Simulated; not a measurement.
## Match the barriers

Saddle point of C3H12SeSi, singlet (C₃H₁₀Si (C[SiH](C)C) + H₂Se → C₃H₁₀SeSi ([CH3][Si]([CH3])([CH3])[SeH]) + H₂; bonds formed: Si1–Se7, H2–H6; bonds broken: Si1–H2, H6–Se7), PBE0-D4/def2-TZVP structure:

Si1  (0.051, -0.026, 0.068)
H2  (-0.611, -1.381, 1.022)
C3  (0.550, 1.400, 1.152)
C4  (1.524, -1.208, 0.043)
C5  (-0.412, 0.174, -1.724)
H6  (-1.304, -0.832, 1.041)
Se7  (-2.558, 0.677, 0.744)
H8  (0.253, 1.207, 2.186)
H9  (1.635, 1.531, 1.132)
H10  (0.057, 2.318, 0.832)
H11  (1.867, -1.464, 1.049)
H12  (1.299, -2.137, -0.488)
H13  (2.356, -0.722, -0.480)
H14  (0.491, 0.141, -2.343)
H15  (-0.955, 1.104, -1.886)
H16  (-1.059, -0.649, -2.038)
H17  (-3.187, -0.133, -0.309)
(Å)

Computed with an electronic-structure code (basis: def2-TZVPP, with def2-QZVPP for the basis limit); correlated methods freeze the cores. Filled d shells of the heavier atoms are correlated. The def2 sets are not built for correlating such inner shells, so the correlated values are less sure here. Extrapolation: Hartree–Fock as exp(−7.88 √X), correlation as X^−2.97. Four methods, as single points on the PBE0-D4 structures, gave these electronic barriers from the start structure: 1.334, 1.702, 1.919, 2.691 eV.

The methods were, in alphabetical order, HF, MP2, r2SCAN-D4, SPW92. Which gave which? (Judge from chemistry; the calculation decides.)

By the calculation: SPW92 1.334; r2SCAN-D4 1.702; MP2 1.919; HF 2.691 eV. For comparison, CCSD(T) at an estimated basis limit (MP2 extrapolated from triple and quadruple zeta, plus CCSD(T) − MP2 in triple zeta) gives 1.933 eV.

The T1 diagnostic stays at or below 0.011.

Labels in which every atom is bracketed show which atoms are joined, not bond orders.

For scale, one of the runs: CCSD(T)/def2-TZVPP, 351 basis functions, launched by `dft run in.yaml --threads 5 --pin off --events-out ev --progress --plain --max-ram 66560MiB --backend cuda --devices 0, --max-vram 37GiB`. Time: 18 s of wall clock on 5 CPU threads of an AMD EPYC 7R13 and a share of one NVIDIA H100; the host was shared. Peak host memory: 0.86 GiB.
